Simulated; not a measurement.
Pu15+, configuration [Xe] 4f14 5d10 6s1. Method: scalar-relativistic Kohn-Sham, PBE, spin-polarised, spherical densities, finite nucleus; open shells are filled with parallel spins first (spin-orbit coupling, left out, can overturn this in heavy ions); Fermi nuclear charge, rms radius 5.8948 fm; computed with a radial shooting solver on a logarithmic mesh with Libxc functionals.

Normalised radial functions P(r) = r R(r), r in bohr:

```
   r/bohr * 5s up, o 5p up, + 6s down (the largest magnitude, 1.45, reaches the edge; | marks zero, & curves that meet)
 0.000816                             o+ *
  0.00108                             o +*
 0.001429                             o + *
  0.00189                             o + *
 0.002501                             o  + *
 0.003309                             |o + *
 0.004378                             |o +  *
 0.005793                             | o+  *
 0.007665                             |  & *
  0.01014                             | +*o
  0.01342                             |&   o
  0.01775                           *+|      o
  0.02368                       *  +  |       o
  0.03133                     *  +    |       o
  0.04146                     *   +   |     o
  0.05485                          *+ |o
  0.07258                        o    |  + *
  0.09603                  o          |     +    *
   0.1271                    o        |    +   *
   0.1681                          *+ |o
   0.2224             *      +        |            o
   0.2943                *      +     |              o
   0.3894                             o     &
   0.5152          o                  |            +           *
   0.6872  o                          |   +                      *
   0.9093          o    +             |              *
    1.203        +            o       |    *
    1.592               +           o |*
    2.106                        +    &
    2.787                            +&
    3.687                             &
```

5s up: eigenvalue -597.81 eV, 4 radial nodes at r = 0.0148, 0.0613, 0.159, 0.360 bohr, <r> = 0.633 bohr, 90 % of the charge inside 0.890 bohr. 5p up: eigenvalue -481.43 eV, 3 radial nodes at r = 0.0580, 0.166, 0.391 bohr, <r> = 0.706 bohr, 90 % of the charge inside 0.998 bohr. 6s down (empty): eigenvalue -272.01 eV, 5 radial nodes at r = 0.0148, 0.0611, 0.157, 0.343, 0.729 bohr, <r> = 1.20 bohr, 90 % of the charge inside 1.66 bohr.

Run time: the calculation behind this took 0.31 s of wall time on one thread (processor not recorded).
